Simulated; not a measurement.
An input meant for In(OCMe2)H3 (C3H9InO) (charge 0, singlet; atoms displaced at random, 0.08 Å in each coordinate).

```yaml
crystal:
  periodic: [false, false, false]
  atoms:
    - {symbol: In, position_ang: [-0.426198, -1.049530, -2.368950]}
    - {symbol: O, position_ang: [-0.472909, -1.143765, -0.118099]}
    - {symbol: C, position_ang: [0.038094, 0.089479, 0.708966]}
    - {symbol: C, position_ang: [0.026597, -0.239726, 2.107143]}
    - {symbol: C, position_ang: [0.569796, 1.323460, 0.230324]}
    - {symbol: H, position_ang: [0.974806, 0.050308, 2.641150]}
    - {symbol: H, position_ang: [-0.596144, 0.667552, 2.565083]}
    - {symbol: H, position_ang: [-0.513888, -1.054752, 2.453890]}
    - {symbol: H, position_ang: [-0.158855, 1.614364, -0.719731]}
    - {symbol: H, position_ang: [1.514581, 0.847887, -0.562264]}
    - {symbol: H, position_ang: [0.828808, 2.001169, 0.984359]}
    - {symbol: H, position_ang: [1.144504, -0.972023, -2.523935]}
    - {symbol: H, position_ang: [-1.461247, 0.450227, -2.664724]}
    - {symbol: H, position_ang: [-1.164126, -2.562570, -2.412090]}
basis:
  gaussian: {orbitals: STO-3G}
hamiltonian: {xc: {name: HF}}
correlation: {method: mp2, frozen_orbitals: {In: 9}}
output: {forces: true}
```

```sh
$ dft run in.yaml --threads 2 --pin off --events-out ev --progress --plain --max-ram 22528MiB --backend cpu
```

**Question.** Predict how the program answers.

**Answer.** The program refused the input. Frozen orbitals are typed for one element alone, and the program wants a count for each (the count typed has to fit that element's core, too).
```
Functional definition: HF
Error: "frozen_orbitals" has no count for O
```

Run time: the run behind this (14 atoms in its input) lasted 0.11 s of wall time on 2 threads of AMD EPYC 7R13. The host was shared, so the time is rough. The program was a development build.
